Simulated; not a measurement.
Starting geometry of a relaxation: NbH3, multiplicity 3.

```xyz
4

Nb    -0.0262     0.0093     0.0088
H      1.9374     0.0473     0.0066
H     -0.9788     1.6438     0.0090
H     -0.9324    -1.7004    -0.0244
```
Charge 0, spin multiplicity 3.

Method: B3LYP (VWN5)/def2-TZVP with def2 ECPs, unrestricted.

After 6 energy evaluations the energy has fallen by 7.65 kcal/mol and the intended bonds are there, in a shape that is trigonal planar. The end point (C2v): first-order saddle, 90i cm⁻¹. The lowest imaginary mode moves mainly H4, H2, H3. The symmetry of the start probably held the run here.
Displaced along the imaginary mode, the structure relaxes by a further 0.02 kcal/mol and now the bonds are those of the previous point, in a shape that is a very shallow trigonal pyramid, with Nb slightly out of the plane of the three H atoms. The end point (Cs): minimum.

Final distances Nb1–H2 1.775 Å, Nb1–H3 1.775 Å, Nb1–H4 1.796 Å; angles at Nb1 116, 120, 120°.

No other multiplicity that converged ends lower. At the end point <S²> = 2.01. Spin–orbit coupling is left out, which matters for heavy atoms. Bonds are judged by distance (1.2 times the sum of covalent radii, 1.32 for bridging hydrogen, 1.5 where pieces are held stiffly; atoms across a flat four-ring of two O, N, S or halogen bridges, and doubly bridged s-block atoms, are not joined).
